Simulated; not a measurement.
Consider the ligand exchange at a B–S bond: `[OH][AlH][S]BF` + `[AsH3]` → `FB[AsH2]` + `[OH][AlH][SH]`.

Calculated with an electronic-structure code (gas phase, PBE0-D4/def2-TZVP geometries, no zero-point term in ΔE). CCSD(T)/CBS adds triple-zeta CCSD(T) − MP2 to the extrapolated MP2 energy (def2 sets, frozen cores). DFT in def2-TZVPP. B3LYP here is the variant with VWN-RPA as its local correlation; programs differ in this. HSE06 is defined as in plane-wave codes. For As outer-core shells are correlated without core-valence functions, which leaves a few kJ/mol of doubt a bond. Scalar relativity is left out up to krypton. One conformer a species, not always the lowest. Close contacts that the SMILES don't draw, and that count in the energies: F···Al 2.04 Å in `[OH][AlH][S]BF`.

`[OH][AlH][S]BF`:

Z-matrix (Å, degrees):
```
Al
S 1 2.279
B 1 2.549 2 42.0
O 1 1.689 2 117.9 3 103.4
F 1 2.035 2 75.5 3 1.1
H 1 1.567 2 119.4 3 -97.2
H 3 1.186 1 167.8 2 -174.0
H 4 0.955 1 125.0 2 -12.1
```

`[AsH3]`:

Cartesian coordinates in Å:
```
As 0.330 0.140 -0.525
H 0.073 -1.279 -0.039
H 0.721 0.604 0.870
H -1.124 0.534 -0.307
```

`FB[AsH2]`:

Z-matrix (Å, degrees):
```
B
As 1 2.029
F 1 1.319 2 120.0
H 1 1.199 2 122.1 3 174.2
H 2 1.517 1 93.9 3 139.0
H 2 1.517 1 95.7 3 43.3
```

`[OH][AlH][SH]`:

```xyz
6

O     0.985   -0.786   -0.835
Al    0.539    0.308    0.372
S    -1.551    0.782    0.805
H     0.391   -1.268   -1.406
H     1.672    1.001    1.208
H    -2.036   -0.038   -0.143
```

| level | ΔE (kJ/mol) | difference from CCSD(T)/CBS |
| --- | --- | --- |
| r2SCAN-D4 | 84.3 | 3.4 |
| B3LYP-D4 | 75.9 | -5.0 |
| PBE | 75.4 | -5.5 |
| revPBE | 69.3 | -11.6 |
| r2SCAN | 83.6 | 2.7 |
| HSE06 | 76.2 | -4.7 |
| CAM-B3LYP | 76.1 | -4.8 |
| RPA@PBE/def2-TZVPP | 80.1 | -0.8 |
| CCSD/def2-SVP | 96.0 | 15.1 |
| CCSD/def2-TZVPP | 76.4 | -4.5 |
| CCSD(T)/CBS | 80.9 | 0 |

(1) What do rigid-rotor, harmonic-oscillator terms from PBE0-D4/def2-TZVP frequencies (298.15 K, 1 bar) make of the CCSD(T)/CBS value? (Estimate.)

Largest T1 diagnostic among the species: 0.014.

Answers

(1) The program gave: ΔZPE = -0.2 kJ/mol, ΔH = +80.8 kJ/mol, ΔS = 31 J/(mol·K), ΔG = +71.6 kJ/mol.

Leaving LDA and LC-ωPBE aside and taking each functional with its dispersion term where it has one, the values, not all of them listed here, spread over 11.4 kJ/mol, from BLYP-D4 to B97M-V. LDA lies +13.0 kJ/mol from PBE without D4. In def2-TZVPP, CCSD(T) changes the Hartree–Fock value by +16.7 kJ/mol (the triples alone add +3.9 kJ/mol) and MP2 changes it by +19.9 kJ/mol. At CCSD(T), def2-SVP lies +18.8 kJ/mol from the extrapolated value and def2-TZVPP −0.6 kJ/mol.

CCSD(T)/CBS has its own doubt, a few kJ/mol and more with outer-core shells, so smaller differences from it don't rank the levels.

Wall times of runs on species here (4 to 8 atoms): CCSD(T)/def2-SVP single point (4 runs), 0.25 to 4.8 s each; PBE0-D4/def2-TZVPP single point (4 runs), 0.35 to 4.5 s each; LC-wPBE/def2-TZVPP single point (2 runs), 1.4 to 3.9 s each; r2SCAN-D4/def2-TZVPP single point (4 runs), 0.65 to 8 s each; PBE0-D4/def2-TZVP relaxation (4 runs), 1.4 to 62 s each; PBE0-D4/def2-TZVP vibrational analysis (4 runs), 4.7 s to 2.9 min each. They ran on 2 threads of Arm Neoverse V1 or Arm Neoverse V2 (where recorded). Some hosts were shared, and the program was a development build.
